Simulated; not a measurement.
Trial structure: Zn(Et)(OH) (intended: SMILES C[CH2][Zn][OH]), every atom displaced at random, sigma 0.20 A.

```xyz
10

Zn     0.7946     1.0773     0.8002
C      0.4327    -0.6318    -0.4243
C     -1.1243    -0.6540    -1.1211
H      0.5678    -1.8436     0.0356
H      1.0083    -0.5019    -1.2566
H     -0.8112     0.5853    -1.4554
H     -1.7290    -0.3277    -0.3655
H     -1.4147    -1.0918    -2.1181
O      0.9740     1.3128     2.7712
H      1.3018     2.0754     3.1339
```
Charge 0, spin multiplicity 1.

Method: PBE0/def2-TZVP, restricted.

After 10 energy evaluations the energy has fallen by 369.7 kJ/mol and the intended bonds are there. Against the start: Newly counted as bonds: C2–H4 (1.30 → 1.10 Å), C3–H6 (1.32 → 1.09 Å). The end point (C1): minimum.

Final geometry:
Bond lengths (Å): Zn1–C2 1.935, Zn1–O9 1.782, C2–C3 1.527, C2–H4 1.095, C2–H5 1.095, C3–H6 1.093, C3–H7 1.093, C3–H8 1.095, O9–H10 0.958; angles (°): C2–Zn1–O9 175.9, Zn1–C2–C3 115.6, Zn1–C2–H4 107.1, Zn1–C2–H5 107.4, C3–C2–H4 110.3, C3–C2–H5 110.3, H4–C2–H5 105.7, C2–C3–H6 112.0, C2–C3–H7 112.0, C2–C3–H8 111.4, H6–C3–H7 107.0, H6–C3–H8 107.0, H7–C3–H8 107.0, Zn1–O9–H10 116.9.

Bonds are judged by distance (1.2 times the sum of covalent radii, 1.32 for bridging hydrogen, 1.5 where pieces are held stiffly; atoms across a flat four-ring of two O, N, S or halogen bridges, and doubly bridged s-block atoms, are not joined).
